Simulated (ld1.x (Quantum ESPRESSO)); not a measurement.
## Logarithmic derivatives: lutetium (Lu), ultrasoft

- Element: Lu (Z = 71)
- Generator: ld1.x (Quantum ESPRESSO) 7.5
- Type: ultrasoft
- Functional: PBE
- Relativity: scalar-relativistic
- Frozen core: [Kr] 4d10
- Valence charge: 25
- Reference configuration: 4f13 5s2 5p6 5d2 6s2 6p0
- Partial waves: 5s (bound): rcut 1.70, rcutus 1.90 bohr; 6s (bound): rcut 1.70, rcutus 1.90 bohr; 5p (bound): rcut 1.95, rcutus 2.05 bohr; 6p (bound, empty): rcut 1.95, rcutus 2.05 bohr; 5d (bound): rcut 2.40, rcutus 3.05 bohr; 5d channel at 3.25 Ry: rcut 2.40, rcutus 3.05 bohr; 4f (bound): rcut 1.00, rcutus 1.25 bohr; 4f channel at 0.25 Ry: rcut 1.00, rcutus 1.25 bohr
- Local potential: all-electron potential smoothed inside 1.05 bohr (lloc = -2)
- Core correction: a·sin(br)/r model core, default radius (core density twice the valence density)
- Augmentation charge: PSQ, radius 1.10 bohr

The phase is arctan(r·u′/u) with u = r·R(r), unwrapped; energies in Ry, scanned from -7 to 5 Ry. A pole is an energy at which the radial function vanishes at the test radius. The pseudo phase is shifted by a multiple of π to meet the all-electron one at the reference energy, and phase errors are pseudo minus all-electron; the curves can meet again beyond the range given. Levels narrower than the energy grid can be missing from the lists of poles. Where the grid stepped over a known ghost or core level, its pole and its step of π were put in at the level’s energy. n/a: not evaluated, since a narrow level or a reset projector energy made the automatic matching unsafe.

| channel | radius (bohr) | reference energy (Ry) | poles, all-electron | poles, pseudo | unbroken range about the reference energy with phases within 0.05 rad | phase error 1 Ry above the reference energy (rad) |
| --- | --- | --- | --- | --- | --- | --- |
| s | 3.30 | -0.37 | 0.87 | -1.21, 0.88 | n/a | n/a |
| p | 3.30 | -0.10 | -2.54, 1.97 | -2.54, 1.95 | below 4.0 | -0.001 |
| d | 3.30 | -0.21 | 0.13, 3.97 | 0.13, 3.95 | below 1.5 | -0.008 |
| f | 3.30 | -1.23 | 2.60 | 2.60 | n/a | n/a |

Note: ghost state, extra bound levels that the all-electron valence spectrum of the same l lacks: s at -16.5 eV (p not tested). A true bound ghost makes a file unfit for plane-wave use. Its overlap operator is not positive definite in a basis up to 400 Ry (lowest eigenvalue p -0.05), so the file is unfit for use: the generalised eigenproblem breaks down once the basis is large enough, and its test numbers describe a broken file.

Phases in the s channel:

| E (Ry) | all-electron | pseudo |
| --- | --- | --- |
| -7.00 | 1.450 | 4.591 |
| -6.48 | 1.444 | 4.586 |
| -5.96 | 1.438 | 4.579 |
| -5.44 | 1.430 | 4.572 |
| -4.92 | 1.416 | 4.557 |
| -4.40 | -1.727 | 1.415 |
| -3.88 | -1.741 | 1.401 |
| -3.36 | -1.758 | 1.384 |
| -2.84 | -1.780 | 1.361 |
| -2.32 | -1.813 | 1.328 |
| -1.80 | -1.868 | 1.274 |
| -1.28 | -1.980 | 1.161 |
| -0.76 | -2.354 | -2.354 |
| -0.24 | -3.970 | -3.970 |
| 0.28 | -4.546 | -4.546 |
| 0.80 | -4.699 | -4.698 |
| 1.32 | -4.784 | -4.783 |
| 1.84 | -4.861 | -4.859 |
| 2.36 | -4.969 | -4.965 |
| 2.88 | -5.222 | -5.204 |
| 3.40 | -6.367 | -6.261 |
| 3.92 | -7.417 | -7.386 |
| 4.44 | -7.645 | -7.633 |
| 4.96 | -7.737 | -7.728 |

Run time: the calculation behind this needed 4.2 s of wall time on one thread (processor not recorded).
